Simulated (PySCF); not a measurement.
This PySCF input asks for the NMR shieldings of SMILES CCC/C(=C/Br)[SiH2]CF, C₆H₁₂BrFSi; the geometry comes from GFN2-xTB.

```python
import basis_set_exchange as bse
import numpy as np
from pyscf import gto, dft
from pyscf.prop import nmr

atoms = """
C    -3.090659    0.858751   -0.112247
C    -1.897457   -0.065836   -0.317705
C    -0.773173    0.246225    0.673858
C     0.430258   -0.609878    0.403605
C     0.665375   -1.653480    1.185304
Br    2.127663   -2.832600    0.925433
Si    1.555791   -0.155560   -1.051389
C     3.178683    0.554217   -0.309307
F     2.893783    1.720644    0.376554
H    -3.885380    0.618932   -0.814471
H    -2.798188    1.895304   -0.264015
H    -3.483003    0.759609    0.897561
H    -2.208093   -1.105366   -0.189136
H    -1.520018    0.041398   -1.337102
H    -0.492231    1.297170    0.578017
H    -1.136971    0.082547    1.691470
H     0.061512   -1.934695    2.036059
H     1.885879   -1.315611   -1.878734
H     0.910236    0.909664   -1.820522
H     3.662035   -0.113972    0.406529
H     3.905038    0.819480   -1.080234
"""
names = dict.fromkeys(["C", "Br", "Si", "F", "H"], "pcSseg-1")
basis = {el: gto.basis.parse(bse.get_basis(n, elements=[el], fmt="nwchem")) for el, n in names.items()}
mol = gto.M(atom=atoms, basis=basis, charge=0, verbose=0)
mf = dft.RKS(mol, xc="PBE0")
mf.grids.level = 2
mf.grids.alignment = dft.numint.BLKSIZE   # the property module wants whole blocks of grid points
mf.conv_tol = 1e-9
mf.kernel()

calc = nmr.RKS(mf)   # GIAO
C = mf.mo_coeff
Co = C[:, mf.mo_occ > 0]
resp = mf.gen_response(singlet=True, hermi=2)
def vind(x):   # induced exchange potential for any number of trial vectors
    d = np.einsum("pi,xij,qj->xpq", C, 2 * x.reshape(-1, C.shape[1], Co.shape[1]), Co, optimize=True)
    return np.einsum("xpq,pi,qj->xij", resp(d - d.transpose(0, 2, 1)), C, Co, optimize=True).ravel()
mo1, _ = nmr.rhf.solve_mo1(calc, with_cphf=vind)
sigma = calc.kernel(mo1)
for i, s in enumerate(sigma):   # ppm
    w = np.linalg.eigvalsh((s + s.T) / 2)
    print("%2d %-2s iso %8.1f  s11 %8.1f  s22 %8.1f  s33 %8.1f" % (i, mol.atom_pure_symbol(i), w.mean(), *w))
```

Problem. Give the expected output.

Solution. 
```
 0 C  iso    170.0  s11    159.1  s22    162.9  s33    188.2
 1 C  iso    156.8  s11    141.6  s22    155.0  s33    173.8
 2 C  iso    140.9  s11    120.6  s22    136.3  s33    165.8
 3 C  iso     31.8  s11    -76.4  s22     18.1  s33    153.6
 4 C  iso     48.0  s11    -55.9  s22     90.5  s33    109.3
 5 Br iso   2071.7  s11   1560.3  s22   1903.7  s33   2751.0
 6 Si iso    400.5  s11    372.7  s22    401.3  s33    427.5
 7 C  iso    108.3  s11     61.5  s22     82.6  s33    180.7
 8 F  iso    472.7  s11    421.3  s22    483.9  s33    513.0
 9 H  iso     30.4  s11     25.8  s22     27.5  s33     38.0
10 H  iso     30.8  s11     26.3  s22     29.3  s33     36.7
11 H  iso     30.7  s11     26.3  s22     29.1  s33     36.8
12 H  iso     30.5  s11     25.7  s22     31.1  s33     34.8
13 H  iso     30.2  s11     25.2  s22     31.4  s33     33.9
14 H  iso     29.4  s11     25.0  s22     30.6  s33     32.5
15 H  iso     29.5  s11     25.4  s22     30.4  s33     32.7
16 H  iso     24.8  s11     19.7  s22     25.8  s33     28.9
17 H  iso     27.0  s11     23.2  s22     26.8  s33     31.0
18 H  iso     27.4  s11     23.3  s22     27.1  s33     31.7
19 H  iso     26.2  s11     21.2  s22     26.9  s33     30.4
20 H  iso     26.8  s11     22.5  s22     27.0  s33     30.9
```

These numbers come from an equivalent density-fitted implementation of the same equations, which agrees with the script to about 0.01 ppm for H and up to a few tenths of a ppm for heavy atoms, so last digits may differ.

Relativistic effects, spin–orbit coupling among them, are left out; they matter for Br and for the light atoms bonded to it.

Size and cost of the density-fitted run: 244 basis functions, 2.3 min wall time on 1 thread of an Arm Neoverse N1, shared host; peak memory 1.2 GiB.
